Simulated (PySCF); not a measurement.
C3H9ClSi (SMILES C[Si](C)(C)Cl), singlet, at a GFN2-xTB geometry.

Input for PySCF:
```python
from pyscf import gto, scf, cc

mol = gto.M(
    atom='''
C    -0.749786    1.596724   -0.367297
Si    0.169352    0.115071    0.399601
C     1.634702   -0.411308   -0.697683
C    -1.021455   -1.344569    0.682118
Cl    0.909135    0.694425    2.215661
H    -1.167217    1.342949   -1.336705
H    -1.567859    1.925730    0.267133
H    -0.085296    2.444611   -0.507256
H     2.175572   -1.246087   -0.260960
H     1.299491   -0.716841   -1.683894
H     2.342599    0.402248   -0.828328
H    -1.449671   -1.691182   -0.253232
H    -1.842562   -1.063858    1.335576
H    -0.512381   -2.186409    1.142728
''',
    basis='sto-3g',
    charge=0,
    spin=0,
    verbose=4,
)

mf = scf.RHF(mol)
mf.kernel()

mycc = cc.CCSD(mf, frozen=13)
mycc.kernel()
et = mycc.ccsd_t()
print('E(CCSD(T)) = %.10f' % (mycc.e_tot + et))
```

What does this run give for the SCF-reference HOMO-LUMO gap, number of basis functions, SCF-reference Mulliken (on the basis functions themselves) charges in atom order, SCF-reference dipole moment, SCF-reference HOMO energy, coupled-cluster correlation energy (without the perturbative part)?


```
Property                                                                                                                                                                                                           Result
--------------------------------------------------------------------------------  ---------------------------------------------------------------------------------------------------------------------------------------
SCF-reference HOMO-LUMO gap                                                                                                                                                                                      19.70 eV
number of basis functions                                                                                                                                                                                              42
SCF-reference Mulliken (on the basis functions themselves) charges in atom order  C1 -0.36, Si2 0.95, C3 -0.36, C4 -0.36, Cl5 -0.42, H6 0.06, H7 0.06, H8 0.06, H9 0.06, H10 0.06, H11 0.06, H12 0.06, H13 0.06, H14 0.06
SCF-reference dipole moment                                                                                                                                                                                        3.00 D
SCF-reference HOMO energy                                                                                                                                                                                        -9.71 eV
coupled-cluster correlation energy (without the perturbative part)                                                                                                                                             -0.2605 Eh
```
